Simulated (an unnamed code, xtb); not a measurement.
PBE against PBE0 for [AlF4]−, multiplicity 1. Each level is taken at its own relaxed geometries (xtb for GFN2-xTB; the unnamed code for the rest; where no basis is named, def2-TZVPD; DFT functionals carry a dispersion term only where D3 is named).

The structure compared is the lowest at PBE0 among those that both levels reach and that pass the checks made (modes over 15 cm⁻¹, clear bonding, no singlet with degenerate open orbitals and, where defined, T1 under 0.022 for singlets or 0.03 for open shells and <S²> within 0.1 of the pure value). Its geometry at PBE:

```xyz
5

Al     0.0000     0.0000     0.0000
F      1.6132    -0.3016    -0.4763
F     -0.0084     0.7985     1.5108
F     -0.7642     0.9849    -1.1688
F     -0.8406    -1.4817     0.1344
```
Charge -1, spin multiplicity 1.

| quantity | GFN2-xTB | PBE | PBE0 |
|---|---|---|---|
| mean F–Al bond (Å) | 1.683 | 1.709 | … |
| highest mode (cm⁻¹) | 721 | 748 | … |
| harmonic zero-point energy (kcal/mol) | 5.41 | 5.82 | … |

Problem. Estimate the withheld PBE0 values from the levels shown.

Solution. 
- mean F–Al bond (Å), PBE0: 1.689
- highest mode (cm⁻¹), PBE0: 783
- harmonic zero-point energy (kcal/mol), PBE0: 6.09

PBE − PBE0: mean F–Al bond (Å) +0.020; highest mode (cm⁻¹) -36; harmonic zero-point energy (kcal/mol) -0.27.

The ab initio and DFT runs are restricted. Only some starts were tried; other isomers or loose complexes may lie lower. Modes are matched by rank, not by symmetry. 

PBE0 is itself an approximate functional, so these are differences between two approximations. Differences are taken before rounding.
Bonds are judged by distance (1.2 times the sum of covalent radii, 1.32 for bridging hydrogen, 1.5 where pieces are held stiffly; atoms across a flat four-ring of two O, N, S or halogen bridges, and doubly bridged s-block atoms, are not joined).
